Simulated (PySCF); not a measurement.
Compound: C6H14N (charge +1).
SMILES with atom numbers: `[CH2:1]=[N+:2]([CH3:3])[CH2:4][CH2:5][CH2:6][CH3:7]` (hydrogens: H8, H9 on C1; H10, H11, H12 on C3; H13, H14 on C4; H15, H16 on C5; H17, H18 on C6; H19, H20, H21 on C7)

The geometry is computed with GFN2-xTB (gas phase).

Q: What internal coordinates does the optimisation give?

A: 
| bond | length (Å) |
| --- | --- |
| C1=N2 | 1.268 |
| N2–C3 | 1.436 |
| N2–C4 | 1.445 |
| C4–C5 | 1.539 |
| C5–C6 | 1.529 |
| C6–C7 | 1.524 |
| C1–H8 | 1.081 |
| C1–H9 | 1.081 |
| C3–H10, C3–H11, C3–H12 | 1.090 |
| C4–H13, C4–H14 | 1.091 |
| C5–H15, C5–H16 | 1.092 |
| C6–H17, C6–H18 | 1.091 |
| C7–H19, C7–H20, C7–H21 | 1.087 |

Bonds in one row agree within 0.01 Å and their mean is given. A selection of angles:
| angle | degrees |
| --- | --- |
| N2–C1–H8 | 120.7 |
| N2–C1–H9 | 121.2 |
| H8–C1–H9 | 118.1 |
| C1–N2–C3 | 122.3 |
| C1–N2–C4 | 121.9 |
| C3–N2–C4 | 115.7 |
| N2–C3–H10 | 109.6 |
| N2–C3–H12 | 111.5 |
| H10–C3–H11 | 107.5 |
| H10–C3–H12 | 108.9 |
| N2–C4–C5 | 110.6 |
| N2–C4–H13 | 109.8 |
| C5–C4–H13 | 108.7 |
| H13–C4–H14 | 109.1 |
| C4–C5–C6 | 110.7 |
| C4–C5–H15 | 109.3 |
| C6–C5–H15 | 109.3 |
| H15–C5–H16 | 108.1 |
| C5–C6–C7 | 110.7 |
| C5–C6–H17 | 109.6 |
| C7–C6–H17 | 109.5 |
| H17–C6–H18 | 107.9 |
| C6–C7–H19 | 110.8 |
| C6–C7–H20 | 109.9 |
| H19–C7–H20 | 108.2 |
| H19–C7–H21 | 108.6 |

Torsions: C1–N2–C4–C5 -90°; N2–C4–C5–C6 179° (antiperiplanar); C4–C5–C6–C7 -179° (antiperiplanar). The mirror-image conformer, all signs reversed, is as good.

N2 (iminium nitrogen) is planar (angles 122.3°, 121.9° and 115.7°, sum 359.9°, 0.02 Å off the plane of its three neighbours). Of the pairs four or more bonds apart, H9···H12 is among the closest relative to their van der Waals radii: 2.28 Å, 95 % of the sum of Bondi's values. C1 (C=N carbon) is planar (angles 121.2°, 120.7° and 118.1°, sum 360.0°, 0.00 Å off the plane of its three neighbours). The C–N distances run from 1.268 Å (C1=N2, drawn double) to 1.445 Å (N2–C4, drawn single), a spread of 0.177 Å.

Not checked by GFN2-xTB frequencies.

The PBE0/pcSseg-1 NMR shielding run behind this (21 atoms in its input) needed 31 s on one thread (processor not recorded).
